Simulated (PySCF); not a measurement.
A species of formula C3H3Br has this rotational fingerprint, computed with PySCF 2.14.0, PBE0-D3(BJ)/def2-SVP geometry optimisation, gas phase:

| Property | Result |
| --- | --- |
| Rotational constants | A = 28329, B = 1996, C = 1889 MHz |
| Dipole components | \|μa\| = 1.53 D, \|μb\| = 0.32 D, \|μc\| = 0.00 D |
| Inertial defect | -3.54 u·Å² |
| κ | -0.99 |

Problem. Which structure is it? (One computed conformer of each.)
A. `BrC1C=C1`
B. `C#CCBr`
C. `C(Br)=C=C`

Solution. C. It is C=C=CBr, a near-prolate asymmetric top, point group Cs. The candidates at the same level (rigid rotor, commonest isotopes):

| SMILES | A (MHz) | B (MHz) | C (MHz) | μa (D) | μb (D) | μc (D) | Δ (u·Å²) | point group | rotor |
| --- | --- | --- | --- | --- | --- | --- | --- | --- | --- |
| C#CCBr | 21484 | 2139 | 1970 | 1.26 | 0.98 | 0.00 | -3.22 | Cs | near-prolate asymmetric top |
| BrC1C=C1 | 20868 | 2619 | 2534 | 2.76 | 0.00 | 0.05 | -17.67 | Cs | near-prolate asymmetric top |
| C=C=CBr | 28329 | 1996 | 1889 | 1.53 | 0.32 | 0.00 | -3.54 | Cs | near-prolate asymmetric top |

`C#CCBr` has A 24 % too low; `BrC1C=C1` has C 34 % too high. In the right answer the mirror of this Cs structure is the ab plane, so μc vanishes by symmetry. No structure here is proved a minimum.

Timing: 3 timed runs behind this (PBE0-D3(BJ)/def2-SVP geometry optimisation; inputs of 7 atoms) took 9.6 to 15 s of wall time each, on one thread of Arm Neoverse V1 (where recorded). Some hosts were shared with other jobs, which can slow a run.
